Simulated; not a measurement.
Coulomb parameter of the 5f shell of the curium ion Cm2+ in the model configuration [Rn] 5f7 6d1, as a second difference U = [E(n + 0.5) + E(n - 0.5) - 2 E(n)] / (0.5)^2 with all orbitals relaxed. "Bare": the charge of the atom changes with n. "Screened": the 6d shell takes up the change at fixed total charge, which measures U(5f,5f) + U(6d,6d) - 2 U(5f,6d). All-electron calculation, Dirac Kohn-Sham, PBE, spin-unpolarised, spherical densities, finite nucleus; open shells are shared between the two j in proportion to 2j + 1; Fermi nuclear charge, rms radius 5.8153 fm. Program: a radial shooting solver on a logarithmic mesh with Libxc functionals.

case              configuration  E - E(n) (eV)
start              [Rn] 5f7 6d1          0.000
bare +0.5        [Rn] 5f7.5 6d1         -8.608
bare -0.5        [Rn] 5f6.5 6d1         11.924
screened +0.5  [Rn] 5f7.5 6d0.5         -2.650
screened -0.5  [Rn] 5f6.5 6d1.5          3.290

U(bare) = 13.263 eV, U(screened by 6d) = 2.561 eV.

Time and hardware: 5 timed runs behind this needed 0.19 to 0.2 s of wall time each (median 0.2 s), on one thread (processor not recorded).
